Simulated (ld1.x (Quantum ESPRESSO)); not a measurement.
## Pseudopotential generation for polonium (Po): PAW, PBE, scalar-relativistic.

Po (Z = 84), PAW, made with ld1.x (Quantum ESPRESSO) 7.5 (PBE, scalar-relativistic). Core [Xe] 4f14 5d10, reference 6s2 6p4. Waves: 6s (bound): rcut 1.65, rcutus 2.00 bohr; 6s channel at 0.5 Ry: rcut 1.65, rcutus 2.00 bohr; 6p (bound): rcut 1.35, rcutus 1.75 bohr; 6p channel at 1.4 Ry: rcut 1.35, rcutus 1.75 bohr. Local part: all-electron potential smoothed inside 1.85 bohr (lloc = -1). Core correction: Bessel-smoothed model core inside 1.20 bohr. Augmentation charge: PSQ, radius 1.35 bohr.

All-electron outer shells of the reference configuration (PBE, scalar-relativistic, ld1.x):

| shell | level (eV) | outermost node (bohr) | outermost maximum (bohr) |
| --- | --- | --- | --- |
| 5p | -106.19 | 0.47 | 0.83 |
| 5d | -33.23 | 0.50 | 0.99 |
| 6s | -16.91 | 0.96 | 1.79 |
| 6p | -5.62 | 1.11 | 2.30 |

(1) Is a potential produced?

## Answers

(1) No. ld1.x (Quantum ESPRESSO) 7.5 stopped with "new_paw_hamiltonian: negative rho": the spherical valence density built from the smooth waves and the augmentation charge turned negative at some radius.

Timing: the run behind this lasted 0.59 s of wall time on one thread (processor not recorded).
